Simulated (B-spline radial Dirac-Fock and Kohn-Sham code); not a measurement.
## Compton profile of Sg⁹¹⁺

System: the Sg⁹¹⁺ ion in the configuration 1s2 2s2 2p6 3s2 3p3 (predicted ground configuration).

Model: the impulse approximation on Dirac-Fock orbitals of the configuration average with a finite nucleus. Program: a B-spline atomic structure program. pz is in atomic units of momentum; subshell profiles are per electron, for a selection of subshells; open shells are spread over both j values by their weights.

| pz | J total | J 2s1/2 | J 3p1/2 | J 3p3/2 |
| --- | --- | --- | --- | --- |
| 0 | 0.2918 | 0.0210 | 0.0250 | 0.0285 |
| 1 | 0.2910 | 0.0209 | 0.0250 | 0.0285 |
| 1.2 | 0.2906 | 0.0209 | 0.0250 | 0.0285 |
| 1.4 | 0.2901 | 0.0209 | 0.0250 | 0.0285 |
| 1.6 | 0.2896 | 0.0209 | 0.0250 | 0.0285 |
| 1.8 | 0.2890 | 0.0208 | 0.0250 | 0.0285 |
| 2 | 0.2883 | 0.0208 | 0.0250 | 0.0285 |
| 2.5 | 0.2864 | 0.0207 | 0.0250 | 0.0285 |
| 3 | 0.2841 | 0.0206 | 0.0249 | 0.0284 |
| 4 | 0.2782 | 0.0203 | 0.0249 | 0.0283 |
| 5 | 0.2709 | 0.0200 | 0.0247 | 0.0280 |
| 7 | 0.2526 | 0.0191 | 0.0241 | 0.0268 |
| 10 | 0.2194 | 0.0174 | 0.0220 | 0.0233 |
| 15 | 0.1640 | 0.0139 | 0.0157 | 0.0141 |
| 20 | 0.1233 | 0.0102 | 0.00878 | 0.00638 |
| 30 | 0.07891 | 0.00450 | 0.00189 | 0.00168 |
| 40 | 0.05183 | 0.00168 | 0.00102 | 0.00154 |
| 60 | 0.02227 | 0.000507 | 0.000809 | 0.000716 |
| 100 | 0.006522 | 0.000409 | 0.000194 | 7.55e-05 |

J(0) = 0.2918. The 3s1/2 subshell gives the largest part, 29 %.

Mean momentum ⟨p⟩ by subshell (a.u.): 1s1/2 152, 2s1/2 54.2, 2p1/2 69.1, 2p3/2 49.6, 3s1/2 27.9, 3p1/2 32.8, 3p3/2 27.2.

Values without a named source are computed, but for edge energies of neutral atoms, which are taken from tables.
